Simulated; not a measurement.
Se V, 30 electrons, occupied as [Ar] 3d9.75 4s2 4p0.25 (fractional occupations, a model configuration).

All-electron calculation, scalar-relativistic Kohn-Sham, RPBE, spin-unpolarised, spherical densities, finite nucleus; Fermi nuclear charge, rms radius 4.14 fm. Program: a radial shooting solver on a logarithmic mesh with Libxc functionals.

Energy parts (eV):
total: -66010.253
kinetic: 67363.772
electron-nucleus: -157492.664
Hartree: 26471.456
exchange-correlation: -2352.817

Orbitals (lengths in bohr, moments of r in powers of bohr):
| orbital | occ. | eigenvalue (eV) | <r^2> | <1/r> |
|---|---|---|---|---|
| 1s | 2 | -12562.77 | 0.002616 | 34.56 |
| 2s | 2 | -1663.545 | 0.04525 | 7.634 |
| 2p | 6 | -1469.729 | 0.03584 | 7.475 |
| 3s | 2 | -268.4219 | 0.3767 | 2.496 |
| 3p | 6 | -207.7061 | 0.4032 | 2.345 |
| 3d | 9.75 | -107.5008 | 0.4732 | 2.057 |
| 4s | 2 | -62.5594 | 2.813 | 0.8425 |
| 4p | 0.25 | -48.7575 | 3.602 | 0.7374 |
| 4d | 0 | -29.7493 | 6.420 | 0.5467 |
| 5s | 0 | -26.4846 | 12.17 | 0.4061 |

The highest occupied level is 4p at -48.757 eV. Summed over all electrons, <r^2> = 14.62 bohr^2, which gives a Langevin (diamagnetic) susceptibility term of -11.6 x 10^-6 cm^3/mol.

Time and hardware: the run behind this took 0.11 s on one thread (processor not recorded).
